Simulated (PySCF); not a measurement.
**Löwdin shares of the frontier orbitals**

Compound: W(NCH)(CO)5, C6HNO5W (singlet state).
Structure used (PBE0-D3(BJ)/def2-SVP), in Å, numbered top down from 1:
```
atom  x, y, z in Å
W1     0.002   -0.001   -0.313
N2    -0.001   -0.009    1.849
C3    -0.009   -0.014    3.004
H4    -0.019   -0.018    4.083
C5     0.000    0.006   -2.327
O6    -0.001    0.009   -3.477
C7     2.068   -0.018   -0.333
O8     3.211   -0.029   -0.373
C9    -2.064    0.014   -0.332
O10   -3.208    0.024   -0.371
C11    0.015    2.064   -0.318
O12    0.022    3.209   -0.344
C13   -0.013   -2.068   -0.334
O14   -0.022   -3.212   -0.371
```

The calculation used PySCF, TDDFT CAM-B3LYP/def2-SVPD, vertical, gas phase, core orbitals frozen in the response, def2 core potentials past Kr. Spin–orbit coupling is left out.

Kohn–Sham orbitals with the atoms that hold most of them (Löwdin shares over 4%, at most four atoms; ? is withheld):

| orbital | ε (eV) | atoms |
| --- | --- | --- |
| HOMO-3 | -12.84 | C13 14%, C11 14%, W1 12%, C9 9% |
| HOMO-2 | -7.70 | W1 48%, C11 7%, C7 7%, C9 7% |
| HOMO-1 | -7.36 | W1 48%, C5 8%, O6 8%, C11 6% |
| HOMO | -7.36 | W1 48%, C5 8%, O6 8%, C7 6% |
| LUMO | -0.85 | ? |
| LUMO+1 | -0.46 | C3 17%, N2 14%, C13 10%, C11 10% |
| LUMO+2 | -0.45 | C3 17%, N2 14%, C9 10%, C7 10% |

**Question.** Which atoms hold the LUMO, and with what shares?

**Answer.** C13 (bonded to O and W) 12%; C11 (bonded to O and W) 11%; C7 (bonded to O and W) 11%; C9 (bonded to O and W) 11%.

Within 0.005 eV of a neighbour in this list lie HOMO-1/HOMO and LUMO+1/LUMO+2 (point group found: C4v); within a degenerate set the shares of single atoms can hang on how the components are chosen.

**Question.** The HOMO–LUMO gap is 6.51 eV. Where does the response calculation put the lowest singlet, and from which orbitals?

**Answer.** S1 is at 3.28 eV (f = 0.012), 3.23 eV below the gap, made of HOMO-1/HOMO→LUMO (≥80%), HOMO-2→LUMO+1/LUMO+2 (≥12%). S1/S2 lie within about 0.01 eV of each other. 

For S1 the Löwdin share of tungsten is 48% in HOMO and at most 12% in LUMO.

Next come S2 at 3.28 eV (f 0.012), HOMO-1/HOMO→LUMO (≥80%), HOMO-2→LUMO+1/LUMO+2 (≥12%); S3 at 3.28 eV (f 0.0005), HOMO-2→LUMO (80%); S4 at 3.41 eV (f 0.0000), HOMO-1/HOMO→LUMO+1/LUMO+2 (≥78%); S5 at 3.54 eV (f 0.0000), HOMO-1/HOMO→LUMO+1/LUMO+2 (≥70%), HOMO-2→LUMO (15%).

Orbitals of the list HOMO-3 to LUMO+2 that lie within 0.01 eV of each other are written together with a slash and their weights summed (≥ marks a lower bound); for degenerate orbitals outside that list single weights are arbitrary.

Cost: the TDDFT CAM-B3LYP/def2-SVPD run behind this (14 atoms in its input) took 5.3 min on one thread of AMD EPYC 9R45, with a peak memory of 1.9 GiB. The host was shared with other jobs.
